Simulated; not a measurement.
Isoelectronic series with 55 electrons, all held in the configuration [Xe] 6s1, which need not be the ground one along the series. Method: Dirac Kohn-Sham, PBE, spin-unpolarised, spherical densities, point nucleus; computed with a radial shooting solver on a logarithmic mesh with Libxc functionals. Total energies (hartree) and orbital eigenvalues (eV):

ion	E (hartree)	6s1/2	5p3/2
Cs	-7790.2757	-2.0861	-13.0125
Ce3+	-8863.4270	-22.9525	-50.5338
Pm6+	-10017.0068	-54.4745	-101.7202
Gd9+	-11252.5163	-94.9275	-164.6938
Ho12+	-12571.7906	-143.7850	-238.8141
Yb15+	-13976.9515	-200.8331	-323.7675
Ta18+	-15470.4142	-266.0002	-419.3851
Os21+	-17054.9143	-339.2962	-525.5751
Au24+	-18733.5489	-420.7872	-642.2926
Pb27+	-20509.8319	-510.5828	-769.5235
At30+	-22387.7645	-608.8313	-907.2751
Ra33+	-24371.9264	-715.7180	-1055.570
Pa36+	-26467.5920	-831.4666	-1214.445
Pu39+	-28680.8827	-956.3431	-1383.942
Bk42+	-31018.9670	-1090.661	-1564.114
Fm45+	-33490.3292	-1234.792	-1755.016
Lr48+	-36105.1374	-1389.177	-1956.710
Sg51+	-38875.7596	-1554.341	-2169.256
Mt54+	-41817.5092	-1730.924	-2392.714
Cn57+	-44949.7573	-1919.716	-2627.140
Mc60+	-48297.6629	-2121.710	-2872.577
Og63+	-51895.0007	-2338.196	-3129.054

Timing: 22 timed runs behind this needed 0.17 to 5.3 s of wall time each (median 0.18 s), on one thread of Arm Neoverse N1. The hosts were shared with other jobs.
